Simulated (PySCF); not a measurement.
Cartesian coordinates in Å; atom numbers follow the order of the lines, from 1:
```xyz
21

C     0.152   -0.691   -2.781
C     0.409   -0.324   -1.665
P     0.917    0.203   -0.057
C     2.523   -0.313    0.160
C     0.888    2.024   -0.151
C    -0.676   -0.195    0.906
C    -0.787   -1.715    0.942
C    -1.930    0.446    0.330
H    -0.093   -1.011   -3.752
H     2.605   -1.396    0.203
H     2.960    0.158    1.040
H     0.891    2.440    0.856
H     1.793    2.331   -0.672
H     0.010    2.373   -0.691
H    -0.501    0.174    1.927
H     0.142   -2.152    1.310
H    -1.600   -2.034    1.592
H    -0.970   -2.101   -0.060
H    -2.812    0.051    0.833
H    -1.919    1.525    0.463
H    -2.012    0.224   -0.733
```

PySCF 2.14.0 with density-fitted response routines calculation with GFN2-xTB geometry and σ from GIAO-PBE0/pcSseg-1; fast rotation and ring inversion assumed for equivalent nuclei, no solvent model, non-relativistic Hamiltonian, one computed conformer.

Question: List the cross peaks expected in HSQC, COSY and HMBC spectra.

Answer: 

HSQC (one-bond C–H):
```csv
δH,δC
2.22 (H9),98.3 (C1)
1.71 (H12/H13/H14),16.4 (C5)
1.27 (H16/H17/H18),18.2 (C7)
1.24 (H19/H20/H21),20.8 (C8)
1.09 (H15),44.5 (C6)
0.09 (H10/H11),0.2 (C4)
```

COSY cross peaks (H two or three bonds apart, from the bond graph; peaks can be absent where the dihedral angle is near 90°):
```csv
δH,δH
1.27 (H16/H17/H18),1.09 (H15)
1.24 (H19/H20/H21),1.09 (H15)
```

HMBC (two and three bonds, from the bond graph):
```csv
δH,δC
2.22 (H9),83.6 (C2)
1.71 (H12/H13/H14),"83.6 (C2), 44.5 (C6), 0.2 (C4)"
1.27 (H16/H17/H18),"44.5 (C6), 20.8 (C8)"
1.24 (H19/H20/H21),"44.5 (C6), 18.2 (C7)"
1.09 (H15),"83.6 (C2), 20.8 (C8), 18.2 (C7), 16.4 (C5), 0.2 (C4)"
0.09 (H10/H11),"83.6 (C2), 44.5 (C6), 16.4 (C5)"
```

Shifts are taken against calculated references (same method and geometry level): TMS for $^{1}$H, $^{13}$C.

Short H···H contacts in this conformer between protons four or more bonds apart (candidates for NOE cross peaks, intensity ∝ r⁻⁶): H14···H20 2.40 Å, H17···H19 2.53 Å.

Shifts are as computed. Against solution values, carbons near 30 ppm lie about +3 ppm off and those near 130 ppm about +5 ppm. Of 1211 compounds with measured shifts, 218 miss one by over three times the rms of a fit or turn the order of signals round; such compounds aren't used in these exercises.

The PBE0/pcSseg-1 NMR shielding run behind this (21 atoms in its input) needed 45 s on one thread (processor not recorded).
